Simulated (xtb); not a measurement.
xtb input (GFN1-xTB):

```bash
xtb mol.xyz --gfn 1 --sp --chrg 0 --uhf 0
```
mol.xyz:
```
2

Na    -0.00000000    -0.00000000    -0.86720303
F      0.00000000     0.00000000     1.05991481
```

Output:

```
-----------------------------------------------------------
     |                   =====================                   |
     |                           x T B                           |
     |                   =====================                   |
     |                         S. Grimme                         |
     |          Mulliken Center for Theoretical Chemistry        |
     |                    University of Bonn                     |
      -----------------------------------------------------------

   xtb is free software: you can redistribute it and/or modify it under
   the terms of the GNU Lesser General Public License as published by
   the Free Software Foundation, either version 3 of the License, or
   (at your option) any later version.

   xtb is distributed in the hope that it will be useful,
   but WITHOUT ANY WARRANTY; without even the implied warranty of
   MERCHANTABILITY or FITNESS FOR A PARTICULAR PURPOSE.  See the
   GNU Lesser General Public License for more details.

   Cite this work as:
   * C. Bannwarth, E. Caldeweyher, S. Ehlert, A. Hansen, P. Pracht,
     J. Seibert, S. Spicher, S. Grimme, WIREs Comput. Mol. Sci., 2020, 11,
     e01493. DOI: 10.1002/wcms.1493

   for GFN2-xTB:
   * C. Bannwarth, S. Ehlert and S. Grimme., J. Chem. Theory Comput., 2019,
     15, 1652-1671. DOI: 10.1021/acs.jctc.8b01176
   for GFN1-xTB:
   * S. Grimme, C. Bannwarth, P. Shushkov, J. Chem. Theory Comput., 2017,
     13, 1989-2009. DOI: 10.1021/acs.jctc.7b00118
   for GFN0-xTB:
   * P. Pracht, E. Caldeweyher, S. Ehlert, S. Grimme, ChemRxiv, 2019, preprint.
     DOI: 10.26434/chemrxiv.8326202.v1
   for GFN-FF:
   * S. Spicher and S. Grimme, Angew. Chem. Int. Ed., 2020, 59, 15665-15673.
     DOI: 10.1002/anie.202004239

   for ALPB and GBSA implicit solvation:
   * S. Ehlert, M. Stahn, S. Spicher, S. Grimme, J. Chem. Theory Comput.,
     2021, 17, 4250-4261. DOI: 10.1021/acs.jctc.1c00471

   for ddCOSMO and CPCM-X implicit solvation:
   * M. Stahn, S. Ehlert, S. Grimme, J. Phys. Chem. A,
     2023, XX, XXXX-XXXX. DOI: 10.1021/acs.jpca.3c04382

   for DFT-D4:
   * E. Caldeweyher, C. Bannwarth and S. Grimme, J. Chem. Phys., 2017,
     147, 034112. DOI: 10.1063/1.4993215
   * E. Caldeweyher, S. Ehlert, A. Hansen, H. Neugebauer, S. Spicher,
     C. Bannwarth and S. Grimme, J. Chem. Phys., 2019, 150, 154122.
     DOI: 10.1063/1.5090222
   * E. Caldeweyher, J.-M. Mewes, S. Ehlert and S. Grimme, Phys. Chem. Chem. Phys.
     2020, 22, 8499-8512. DOI: 10.1039/D0CP00502A

   for sTDA-xTB:
   * S. Grimme and C. Bannwarth, J. Chem. Phys., 2016, 145, 054103.
     DOI: 10.1063/1.4959605

   in the mass-spec context:
   * V. Asgeirsson, C. Bauer and S. Grimme, Chem. Sci., 2017, 8, 4879.
     DOI: 10.1039/c7sc00601b
   * J. Koopman and S. Grimme, ACS Omega 2019, 4, 12, 15120-15133.
     DOI: 10.1021/acsomega.9b02011

   for metadynamics refer to:
   * S. Grimme, J. Chem. Theory Comput., 2019, 155, 2847-2862
     DOI: 10.1021/acs.jctc.9b00143

   for SPH calculations refer to:
   * S. Spicher and S. Grimme, J. Chem. Theory Comput., 2021, 17, 1701-1714
     DOI: 10.1021/acs.jctc.0c01306

   for ONIOM refer to:
   * C. Plett, A. Katbashev, S. Ehlert, S. Grimme, M. Bursch,
     Phys. Chem. Chem. Phys., 2023, 25, 17860-17868. DOI: 10.1039/D3CP02178E

   for DIPRO refer to:
   * J. Kohn, N. Gildemeister, S. Grimme, D. Fazzi, A. Hansen,
     J. Chem. Phys., 2023, just accepted.

   for PTB refer to:
   * S. Grimme, M. Mueller, A. Hansen, J. Chem. Phys., 2023, 158, 124111.
     DOI: 10.1063/5.0137838

   with help from (in alphabetical order)
   P. Atkinson, C. Bannwarth, F. Bohle, G. Brandenburg, E. Caldeweyher
   M. Checinski, S. Dohm, S. Ehlert, S. Ehrlich, I. Gerasimov, C. Hölzer
   A. Katbashev, J. Kohn, J. Koopman, C. Lavigne, S. Lehtola, F. März, M. Müller,
   F. Musil, H. Neugebauer, J. Pisarek, C. Plett, P. Pracht, F. Pultar,
   J. Seibert, P. Shushkov, S. Spicher, M. Stahn, M. Steiner, T. Strunk,
   J. Stückrath, T. Rose, and J. Unsleber

   ID    Z sym.   atoms
    1   11 Na     1
    2    9 F      2

           -------------------------------------------------
          |                Calculation Setup                |
           -------------------------------------------------

           -------------------------------------------------
          |                 G F N 1 - x T B                 |
           -------------------------------------------------

        Reference                      10.1021/acs.jctc.7b00118
      * Hamiltonian:
        H0-scaling (s, p, d)           1.850000    2.250000    2.000000
        zeta-weighting                 0.000000
      * Dispersion:
        s8                             2.400000
        a1                             0.630000
        a2                             5.000000
        s9                             0.000000
      * Repulsion:
        kExp                           1.500000
        rExp                           1.000000
      * Coulomb:
        alpha                          2.000000
        third order                    atomic
        anisotropic                    false
      * Halogen bond correction:
        rad-scale                      1.300000
        damping                        0.440000

          ...................................................
          :                      SETUP                      :
          :.................................................:
          :  # basis functions                   8          :
          :  # atomic orbitals                   8          :
          :  # shells                            4          :
          :  # electrons                         8          :
          :  # halogen bonds                     0          :
          :  max. iterations                   250          :
          :  Hamiltonian                  GFN1-xTB          :
          :  restarted?                      false          :
          :  GBSA solvation                  false          :
          :  PC potential                    false          :
          :  electronic temp.          300.0000000     K    :
          :  accuracy                    1.0000000          :
          :  -> integral cutoff          0.2500000E+02      :
          :  -> integral neglect         0.1000000E-07      :
          :  -> SCF convergence          0.1000000E-05 Eh   :
          :  -> wf. convergence          0.2000000E-04 e    :
          :  Broyden damping             0.4000000          :
          :  net charge                          0          :
          :  unpaired electrons                  0          :
          ...................................................

 iter      E             dE          RMSdq      gap      omega  full diag
   1     -5.4602009 -0.546020E+01  0.409E+00    3.99       0.0  T
   2     -5.4603353 -0.134373E-03  0.246E+00    4.14       1.0  T
   3     -5.4603354 -0.110689E-06  0.448E-02    4.20       1.6  T
   4     -5.4603393 -0.394330E-05  0.338E-03    4.16      21.0  T
   5     -5.4603393 -0.512398E-08  0.123E-03    4.16      57.6  T
   6     -5.4603393 -0.193137E-09  0.117E-05    4.16    6022.6  T
   7     -5.4603393 -0.239808E-12  0.128E-08    4.16  100000.0  T

   *** convergence criteria satisfied after 7 iterations ***

         #    Occupation            Energy/Eh            Energy/eV
      -------------------------------------------------------------
         1        2.0000           -0.6287932             -17.1103
         2        2.0000           -0.3545884              -9.6488
         3        2.0000           -0.3545884              -9.6488
         4        2.0000           -0.3532011              -9.6111 (HOMO)
         5                         -0.2002626              -5.4494 (LUMO)
         6                         -0.1384305              -3.7669
         7                         -0.1384305              -3.7669
         8                         -0.0526165              -1.4318
      -------------------------------------------------------------
                  HL-Gap            0.1529385 Eh            4.1617 eV
             Fermi-level           -0.2767318 Eh           -7.5303 eV

 SCC (total)                   0 d,  0 h,  0 min,  0.002 sec
 SCC setup                      ...        0 min,  0.000 sec (  6.018%)
 Dispersion                     ...        0 min,  0.000 sec (  2.676%)
 classical contributions        ...        0 min,  0.000 sec (  1.310%)
 integral evaluation            ...        0 min,  0.000 sec ( 20.133%)
 iterations                     ...        0 min,  0.001 sec ( 45.655%)
 molecular gradient             ...        0 min,  0.000 sec ( 15.240%)
 printout                       ...        0 min,  0.000 sec (  8.325%)

         :::::::::::::::::::::::::::::::::::::::::::::::::::::
         ::                     SUMMARY                     ::
         :::::::::::::::::::::::::::::::::::::::::::::::::::::
         :: total energy              -5.458463305015 Eh    ::
         :: gradient norm              0.022866921403 Eh/a0 ::
         :: HOMO-LUMO gap              4.161668324556 eV    ::
         ::.................................................::
         :: SCC energy                -5.460339348487 Eh    ::
         :: -> electrostatic           0.116205327077 Eh    ::
         :: repulsion energy           0.001965203446 Eh    ::
         :: dispersion energy         -0.000089159975 Eh    ::
         :: halogen bond corr.         0.000000000000 Eh    ::
         :: add. restraining           0.000000000000 Eh    ::
         :: total charge              -0.000000000000 e     ::
         :::::::::::::::::::::::::::::::::::::::::::::::::::::

           -------------------------------------------------
          |                Property Printout                |
           -------------------------------------------------

    * Orbital Energies and Occupations

         #    Occupation            Energy/Eh            Energy/eV
      -------------------------------------------------------------
         1        2.0000           -0.6287932             -17.1103
         2        2.0000           -0.3545884              -9.6488
         3        2.0000           -0.3545884              -9.6488
         4        2.0000           -0.3532011              -9.6111 (HOMO)
         5                         -0.2002626              -5.4494 (LUMO)
         6                         -0.1384305              -3.7669
         7                         -0.1384305              -3.7669
         8                         -0.0526165              -1.4318
      -------------------------------------------------------------
                  HL-Gap            0.1529385 Eh            4.1617 eV
             Fermi-level           -0.2767318 Eh           -7.5303 eV

  Mulliken/CM5 charges         n(s)   n(p)   n(d)
     1Na    0.70178  0.86147   0.094  0.204  0.000
     2F    -0.70178 -0.86147   1.850  5.851  0.000

Wiberg/Mayer (AO) data.
largest (>0.10) Wiberg bond orders for each atom

 ---------------------------------------------------------------------------
     #   Z sym  total        # sym  WBO       # sym  WBO       # sym  WBO
 ---------------------------------------------------------------------------
     1  11 Na   0.563 --     2 F    0.563
     2   9 F    0.563 --     1 Na   0.563
 ---------------------------------------------------------------------------

Topologies differ in total number of bonds
Writing topology from bond orders to xtbtopo.mol

 dipole moment from electron density (au)
     X       Y       Z
   0.0000  -0.0000  -3.1742  total (Debye):    8.068

           -------------------------------------------------
          | TOTAL ENERGY               -5.458463305015 Eh   |
          | GRADIENT NORM               0.022866921403 Eh/α |
          | HOMO-LUMO GAP               4.161668324556 eV   |
Note: The following floating-point exceptions are signalling: IEEE_DENORMAL
normal termination of xtb
           -------------------------------------------------

------------------------------------------------------------------------
------------------------------------------------------------------------
 total:
 SCF:
```
